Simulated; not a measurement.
Values are calculated unless marked as measured or tabulated.
Neutral bromine, configuration [Ar] 3d9 4s2 4p5 5p1 (not the ground configuration). Code: a radial shooting solver on a logarithmic mesh with Libxc functionals. Model: scalar-relativistic Kohn-Sham, OLYP, spin-polarised, spherical densities, finite nucleus; open shells are filled with parallel spins first; Fermi nuclear charge, rms radius 4.1629 fm.

Radial electron density D(r) = 4 pi r^2 rho(r):

r (bohr)  D(r) (e/bohr)   spin D(r)
0.002652          2.587  -0.0000199
0.003112          3.414  -0.0000254
0.003623          4.419  -0.0000315
0.004218          5.687  -0.0000381
0.00491           7.269  -0.0000443
0.005762          9.331  -0.0000485
0.006708          11.72  -0.0000467
0.00781           14.56  -0.0000331
0.009165          18.05  0.00000597
0.01067           21.80   0.0000859
0.01242           25.90    0.000239
0.01458           30.39    0.000533
0.01697           34.57     0.00102
0.01975           38.32     0.00184
0.023             41.27     0.00315
0.02699           43.10     0.00535
0.03142           43.39     0.00857
0.03658           42.26      0.0133
0.04292           39.97      0.0205
0.04997           37.54      0.0300
0.05817           35.91      0.0426
0.06826           36.16      0.0598
0.07947           38.77      0.0807
0.09251           43.27       0.108
0.1077            48.18       0.145
0.1264            51.47       0.204
0.1471            50.88       0.293
0.1713            46.15       0.435
0.201             38.36       0.662
0.234             31.40       0.959
0.2724            27.86        1.31
0.3197            28.78        1.67
0.3722            32.14        1.91
0.4333            34.46        1.96
0.5044            33.07        1.79
0.5919            27.28        1.42
0.6891            19.71        1.03
0.8022            12.82       0.742
0.9414            8.137       0.617
1.096             6.200       0.650
1.276             5.656       0.733
1.497             5.304       0.761
1.743             4.533       0.679
2.029             3.346       0.510
2.362             2.092       0.318
2.772             1.072       0.162
3.227            0.5026      0.0865
3.757            0.2350      0.0700
4.409            0.1423      0.0907
5.133            0.1473       0.134
5.975            0.1720       0.169
7.012            0.1763       0.176
8.163            0.1359       0.136
9.503           0.08188      0.0819
11.06           0.04214      0.0421
12.98           0.01820      0.0182
15.11          0.006918     0.00692
17.59          0.002033     0.00203
20.65         0.0003835    0.000383

D(r) has 4 maxima, at r = 0.0299, 0.134, 0.444, 6.63 bohr, and minima at 0.0620, 0.286, 4.63 bohr, inside which lie 2.06, 11.01, 34.10 electrons.

Time and hardware: the run behind this needed 0.28 s of wall time on one thread (processor not recorded).
